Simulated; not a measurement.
Isolated molecules relaxed with PBE0-D4/def2-TZVP; ΔE leaves out vibrations. CBS: MP2 limit from def2 TZ/QZ plus the TZ coupled-cluster correction, frozen cores. This one scheme is used for every species. Functionals use def2-TZVPP. B3LYP here is the variant with VWN-RPA as its local correlation; programs differ in this. One conformer a species, not always the lowest.

Reaction (cleavage of the Si–B bond): `BC(C)B[SiH3]` + `C#CN` → `C#CN[SiH3]` + `BC(B)C`

Task: Is it downhill or uphill in electronic energy at CCSD(T)/CBS, and by how much? (Estimate.)

Result: Computed: Downhill: ΔE = -65.3 kJ/mol.

Task: What do these levels give: PBE-D4, r2SCAN-D4, PBE0-D4, ωB97X-V, PBE, r2SCAN, B3LYP, SCS-MP2/def2-TZVPP, CCSD(T)/def2-TZVPP, MP2/def2-QZVPP, MP2/CBS(def2), CCSD/CBS(def2)? (An estimate is asked.)

Result: The calculation gave: PBE-D4 -45.7, r2SCAN-D4 -58.1, PBE0-D4 -52.0, ωB97X-V -62.8, PBE -47.3, r2SCAN -58.7, B3LYP -67.6, SCS-MP2/def2-TZVPP -76.2, CCSD(T)/def2-TZVPP -64.3, MP2/def2-QZVPP -74.5, MP2/CBS(def2) -74.4, CCSD/CBS(def2) -68.2 kJ/mol.

Largest T1 diagnostic among the species: 0.013.

From PBE to PBE0 (25 % exact exchange), in def2-TZVPP and without D4, ΔE moves by −6.3 kJ/mol. In def2-TZVPP, CCSD(T) changes the Hartree–Fock value by +22.4 kJ/mol (the triples alone add +2.9 kJ/mol) and MP2 changes it by +13.3 kJ/mol.

Wall times of runs on species here (6 to 15 atoms): PBE-D4/def2-TZVPP single point (4 runs), 0.6 to 3.7 s each; wB97X-V/def2-TZVPP single point (4 runs), 1.6 to 12 s each; MP2/def2-QZVPP single point (3 runs), 15 to 36 s each; CCSD(T)/def2-TZVPP single point (4 runs), 3.3 s to 11 min each. They ran on 2 to 4 threads of various AMD EPYC and Arm Neoverse processors (where recorded). Some hosts were shared, and the program was a development build.
